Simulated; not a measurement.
Species: Bk XXV. Configuration: [Xe] 4f14 5d5.

All-electron calculation, non-relativistic Kohn-Sham, LB94 model potential, spin-polarised, spherical densities, point nucleus; open shells are filled with parallel spins first (spin-orbit coupling, left out, can overturn this in heavy ions); relativity is left out, which matters for an element this heavy. Program: a radial shooting solver on a logarithmic mesh with Libxc functionals.

Energy parts (Ry):
part                    energy
kinetic             57856.8070
electron-nucleus  -133954.2700
Hartree             19217.0957
(The LB94 potential has no energy functional, so no total or exchange-correlation energy is given.)

Orbitals (lengths in bohr, moments of r in powers of bohr; <r^-3> diverges for s and p1/2; r(max) is where P^2 peaks):
orbital  occ.  eigenvalue (Ry)      <r>   r(max)  <r^-3>      <r^2>
1s up       1        -8304.328  0.01557  0.01035       -  0.0003239
1s down     1        -8304.335  0.01557  0.01035       -  0.0003239
2s up       1        -1493.992  0.06502  0.05588       -   0.004950
2s down     1        -1493.927  0.06502  0.05588       -   0.004950
2p up       3        -1450.132  0.05478  0.04320   33330   0.003627
2p down     3        -1450.097  0.05478  0.04320   33340   0.003627
3s up       1        -416.3255   0.1610   0.1504       -    0.02951
3s down     1        -416.3035   0.1610   0.1505       -    0.02951
3p up       3        -394.4910   0.1525   0.1408    7648    0.02684
3p down     3        -394.4550   0.1525   0.1408    7646    0.02684
3d up       5        -353.5846   0.1318   0.1094    1401    0.02018
3d down     5        -353.5067   0.1318   0.1094    1401    0.02019
4s up       1        -139.7070   0.3395   0.3256       -     0.1294
4s down     1        -139.6669   0.3398   0.3257       -     0.1296
4p up       3        -129.3766   0.3376   0.3216    2037     0.1288
4p down     3        -129.3324   0.3379   0.3218    2031     0.1291
4d up       5        -110.0541   0.3309   0.3080   347.4     0.1254
4d down     5        -110.0045   0.3313   0.3082   346.7     0.1257
4f up       7        -83.19507   0.3118   0.2569   93.43     0.1123
4f down     7        -83.15487   0.3120   0.2569   93.29     0.1125
5s up       1        -61.18979   0.6577   0.6435       -     0.4810
5s down     1        -61.01298   0.6553   0.6415       -     0.4778
5p up       3        -56.81067   0.6733   0.6561   596.6     0.5055
5p down     3        -56.61723   0.6707   0.6539   606.7     0.5021
5d up       5        -48.90156   0.7066   0.6825   94.45     0.5603
5d down     0        -48.68384   0.7038   0.6797   96.28     0.5564

The highest occupied level is 5d up at -665.34 eV. For comparison, the ionisation energy in NIST's Atomic Spectra Database is 652 eV (theoretical). In exact Kohn-Sham theory the highest level is minus the ionisation energy, but local and semilocal functionals leave it too shallow, through self-interaction and a potential that decays too fast; potentials with the right tail come closer. Spin moment in Bohr magnetons: 5. The density falls to 0.001 e/bohr^3 at r = 1.63 bohr. The electron density at the nucleus is 6.602e+05 e/bohr^3.

Timing: the run behind this needed 0.28 s of wall time on one thread (processor not recorded).
